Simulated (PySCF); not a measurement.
Bonds: In1-N2, In1-C9, In1-C16, In1-C23, N2-C3, C9-C10, C16-C17, C23-C24. N2 carries H4, H5; C3 carries H6, H7, H8; C9 carries H11, H12; C10 carries H13, H14, H15; C16 carries H18, H19; C17 carries H20, H21, H22; C23 carries H25, H26; C24 carries H27, H28, H29.

[PySCF 2.14.0 with density-fitted response routines: shieldings: GIAO PBE0/pcSseg-1 (def2-TZVP on In); coordinates at the PBE0-D3(BJ)/def2-SVP level; a single conformation; fast rotation and ring inversion assumed for equivalent nuclei; in vacuum; scalar relativity only through the core potential]

δ = σ(ref) − σ, references computed at the same level: 13C (184.41 ppm) and 1H (31.27 ppm) vs TMS; NH3 for 15N (265.67 ppm).

```tsv
atoms	nucleus	count	δ (ppm)
N2	15N	1	?
C9/C16/C23	13C	3	1.2
H6/H7/H8	1H	3	2.39
H13/H14/H15/H20/H21/H22/H27/H28/H29	1H	9	?
H11/H12/H18/H19/H25/H26	1H	6	0.36
C3	13C	1	28.5
H4/H5	1H	2	1.04
C10/C17/C24	13C	3	14.5
```

Estimate the values marked ?.

Answers


- H13/H14/H15/H20/H21/H22/H27/H28/H29: 1.18 ppm, hydrogen on a carbon bonded to C
- N2: 27.4 ppm, nitrogen bonded to C, In, 2 H

In is described by an effective core potential, so it has no shielding of its own here; spin–orbit effects on the atoms bonded to it, which can be large, are absent, and the values of these neighbours are rough. OH and NH positions are those of a molecule without intermolecular hydrogen bonds; in solution they move with solvent, concentration and temperature, and exchange usually removes their couplings. Shifts are as computed, not scaled to solution data. Of 1313 compounds with measured shifts, 239 miss one by over three times the rms of a fit or turn the order of signals round; such compounds aren't used in these exercises. Experimental scales use liquid or dissolved standards, which lie at an offset from isolated NH3 (liquid NH3: subtract about 20 ppm).

The PBE0/pcSseg-1 In:def2-TZVP NMR shielding run behind this (29 atoms in its input) took 49 s of wall time on 2 threads of Intel Xeon 6975P-C, with a peak memory of 2.2 GiB. The host was shared, so the time is rough.
